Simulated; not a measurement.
Question: The table gives one normalised radial function P(r) = r R(r) of Fm2.8+ in [Kr] 4d10 4f14 5s2 5p(up 3, down 2.2) 5d10 5f12 6s2 6p6 (r in bohr). Calculated with a radial shooting solver on a logarithmic mesh with Libxc functionals: scalar-relativistic Kohn-Sham, PBE, spin-polarised, spherical densities, point nucleus; open shells are filled with parallel spins first (spin-orbit coupling, left out, can overturn this in heavy ions).

r,P
0.001612,0.0002
0.001862,0.0002
0.002167,0.0003
0.002503,0.0005
0.00289,0.0007
0.003338,0.0010
0.003886,0.0015
0.004488,0.0022
0.005183,0.0031
0.005986,0.0045
0.006969,0.0067
0.008048,0.0096
0.009294,0.0138
0.01073,0.0197
0.0125,0.0285
0.01443,0.0402
0.01667,0.0561
0.01925,0.0775
0.02241,0.1075
0.02588,0.1445
0.02989,0.1910
0.03452,0.2472
0.04018,0.3163
0.04641,0.3876
0.05359,0.4584
0.06189,0.5189
0.07205,0.5565
0.08321,0.5500
0.0961,0.4855
0.111,0.3513
0.1292,0.1331
0.1492,-0.1285
0.1723,-0.4054
0.199,-0.6417
0.2317,-0.7768
0.2676,-0.7403
0.309,-0.5205
0.3569,-0.1397
0.4155,0.3614
0.4798,0.8266
0.5541,1.1809
0.64,1.3554
0.745,1.3287
0.8604,1.1454
0.9937,0.8811
1.148,0.6077
1.336,0.3645
1.543,0.1997
1.782,0.0967
2.058,0.0409
2.396,0.0139
2.767,0.0042
3.195,0.0010
3.69,0.0002
4.296,0.0000
4.961,0.0000

Which n and l does it have? It may be an empty orbital.

Answer: n = 5, l = 2: the number of nodes gives n - l - 1 = 2, the rise at small r (about r^(l+1), flatter next to the nucleus through relativity) gives l, and the extent must fit the shell. The curve is that of 5d down; the table hardly tells the two spins apart. 5d down: eigenvalue -164.89 eV, 2 radial nodes at r = 0.139, 0.373 bohr, <r> = 0.740 bohr, 90 % of the charge inside 1.07 bohr.

Time and hardware: the calculation behind this needed 0.5 s of wall time on one thread (processor not recorded).
